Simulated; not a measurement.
All-electron atom: the einsteinium ion Es4+ in [Rn] 5f8 6d1 (not the ground configuration).

All-electron calculation, scalar-relativistic Kohn-Sham, PBE, spin-polarised, spherical densities, finite nucleus; open shells are filled with parallel spins first (spin-orbit coupling, left out, can overturn this in heavy ions); Fermi nuclear charge, rms radius 5.85 fm (estimated from 0.836 A^(1/3) + 0.57 fm). Program: a radial shooting solver on a logarithmic mesh with Libxc functionals.

Energy parts (Ry):
total: -67581.8722
kinetic: 82127.5851
electron-nucleus: -173153.6657
Hartree: 24520.6018
exchange-correlation: -1076.3933

Orbitals (lengths in bohr, moments of r in powers of bohr; r(max) is where P^2 peaks; r(90%) holds 90 % of the orbital's charge):
orbital  occ.  eigenvalue (Ry)  r(90%)    r(max)       <r^4>
1s down     1        -10219.34  0.0228  0.007065   1.312e-07
1s up       1        -10219.34  0.0228  0.007065   1.312e-07
2s up       1        -1969.961  0.0802   0.04297  0.00001729
2s down     1        -1969.957  0.0802   0.04297  0.00001729
2p up       3        -1591.809  0.0799   0.03757  0.00001707
2p down     3        -1591.805  0.0799   0.03757  0.00001707
3s up       1        -511.8794   0.195    0.1223   0.0006078
3s down     1        -511.8102   0.195    0.1223   0.0006077
3p up       3        -408.6466   0.207    0.1269   0.0007703
3p down     3        -408.5729   0.207    0.1269   0.0007702
3d up       5        -328.8852   0.195    0.1042   0.0006016
3d down     5        -328.8262   0.195    0.1042   0.0006014
4s up       1        -138.7626   0.406    0.2713     0.01182
4s down     1        -138.7180   0.406    0.2713     0.01182
4p up       3        -105.1292   0.446    0.2935     0.01709
4p down     3        -105.0924   0.446    0.2936     0.01708
4d up       5        -74.75307   0.472    0.2960     0.02104
4d down     5        -74.71139   0.471    0.2961     0.02100
4f up       7        -43.85565   0.476    0.2535     0.02163
4f down     7        -43.78901   0.476    0.2536     0.02155
5s up       1        -34.89589   0.814    0.5534      0.1939
5s down     1        -34.68405   0.812    0.5526      0.1923
5p up       3        -24.14614   0.927    0.6188      0.3255
5p down     3        -23.87823   0.925    0.6175      0.3228
5d up       5        -13.76621    1.09    0.6895      0.6120
5d down     5        -13.45835    1.09    0.6876      0.6097
6s up       1         -7.94217    1.74     1.143       4.012
6s down     1         -7.66763    1.75     1.147       4.135
6p up       3         -5.20423    2.13     1.361       9.022
6p down     3         -4.98701    2.16     1.370       9.482
5f up       7         -4.18814    1.58    0.8278       2.738
5f down     1         -3.87876    1.61    0.8262       2.957
6d up       1         -2.76781    2.99     1.791       33.82
6d down     0         -2.62475    3.05     1.817       36.65

The highest occupied level is 6d up at -37.658 eV. The electron density at the nucleus is 1.256e+07 e/bohr^3 (large components only). Spin moment in Bohr magnetons: 7. Summed over all electrons, <r^2> = 47.17 bohr^2, which gives a Langevin (diamagnetic) susceptibility term of -37.4 x 10^-6 cm^3/mol.

The run behind this needed 0.45 s of wall time on one thread (processor not recorded).
